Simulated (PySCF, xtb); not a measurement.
B(Cl)(vinyl)(NH2) (C2H5BClN), SMILES C=CB(N)Cl.

GFN2-xTB (xtb) at its own geometry gives an orbital gap of 3.97 eV and a dipole moment of 3.42 D.

Coordinates come from a PBE0-D3(BJ)/def2-SVP optimisation. This is a generated structure with no PubChem entry under its InChIKey; it may be hypothetical. One conformer was computed; it need not be the lowest.

What does PBE/def2-TZVP run with PySCF give? (Estimate from the structure and the level; the computed values follow.)

gap 4.71 eV (levels -6.64 and -1.93 eV), dipole 2.55 D.
